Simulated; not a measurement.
Results of a calculation; reference values are marked as such.
The radium ion Ra4+, configuration [Hg] 6p3.75 6d0.25 (fractional occupations, a model configuration). Level of theory: Dirac Kohn-Sham, LDA (Slater exchange, VWN5 correlation), spin-unpolarised, spherical densities, finite nucleus; open shells fill j = l - 1/2 first; Fermi nuclear charge, rms radius 5.7211 fm (a radial shooting solver on a logarithmic mesh with Libxc functionals).

Spin-orbit splittings of the eigenvalues, e(l+1/2) - e(l-1/2), with zeta = 2 splitting/(2l+1) and mean radii in bohr:

shell  occ.  splitting (eV)  zeta (eV)  <r> j=l-1/2  <r> j=l+1/2
2p        6            3072       2048      0.04923      0.05891
3p        6           699.1      466.0       0.1481       0.1656
3d       10           145.1      58.05       0.1432       0.1484
4p        6           178.2      118.8       0.3431       0.3789
4d       10           33.13      13.25       0.3780       0.3890
4f       14           8.240      2.354       0.3850       0.3906
5p        6           39.47      26.31       0.7668       0.8484
5d       10           5.634      2.254       0.9747        1.005
6p     3.75           6.807      4.538        1.802        1.991
6d     0.25          0.7646     0.3058        2.577        2.640

The calculation behind this took 0.23 s of wall time on one thread (processor not recorded).
